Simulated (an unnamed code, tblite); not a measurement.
Forces on In(OMe2)H3 (C2H9InO) at its r2SCAN-D4/def2-SVP geometry. Charge 0, multiplicity 1.

In the def2 sets In takes a core potential; there is no spin–orbit coupling. The xTB rows come from tblite. Correlated methods freeze 7 core orbitals; core or outer-core shells of In are correlated, in sets that lack core-valence functions.

GFN1-xTB (tblite), largest force 0.57 eV/Å:

```xyz
13
positions Å, forces eV/Å
In    0.306    0.299    2.054    0.152   -0.036    0.550
O    -0.233    0.295   -0.258    0.017   -0.123   -0.235
C    -1.157   -0.694   -0.688   -0.169   -0.103   -0.137
C     0.852    0.477   -1.157    0.114    0.063   -0.203
H    -1.958   -0.740    0.061    0.187   -0.002   -0.213
H    -0.669   -1.683   -0.770   -0.151    0.267    0.008
H    -1.582   -0.414   -1.668    0.094   -0.111    0.244
H     1.440   -0.453   -1.262   -0.155    0.264    0.009
H     0.474    0.786   -2.147    0.133   -0.088    0.235
H     1.488    1.270   -0.743   -0.150   -0.199   -0.134
H     1.198    1.789    2.000   -0.186   -0.250   -0.010
H     1.186   -1.203    1.982   -0.172    0.288    0.006
H    -1.344    0.272    2.595    0.286    0.031   -0.119
```

GFN2-xTB (tblite), largest force 0.31 eV/Å:

```
In 0.007 -0.010 -0.005
O -0.022 -0.068 -0.262
C 0.092 -0.034 -0.087
C -0.041 -0.110 -0.054
H 0.248 0.033 -0.127
H -0.142 0.274 0.031
H 0.103 -0.064 0.232
H -0.157 0.265 0.034
H 0.086 -0.074 0.236
H -0.178 -0.215 -0.027
H -0.148 -0.254 0.042
H -0.138 0.249 0.047
H 0.291 0.008 -0.060
```

PBE-QIDH/def2-TZVP (unnamed code), largest force 0.50 eV/Å:

```
In 0.000 -0.024 -0.062
O 0.054 -0.163 -0.175
C -0.074 -0.119 -0.106
C 0.096 -0.020 -0.145
H 0.348 0.034 -0.303
H -0.174 0.461 0.051
H 0.205 -0.098 0.423
H -0.293 0.392 0.079
H 0.134 -0.140 0.439
H -0.281 -0.332 -0.156
H -0.109 -0.179 0.005
H -0.107 0.184 0.015
H 0.199 0.004 -0.067
```

Wall times with 13 atoms in the input: unnamed code, 8.5 s on 4 threads, on Intel Xeon at 2.6 GHz. Each time covers all that its run computed. The hosts were shared, and the unnamed code was a development build.
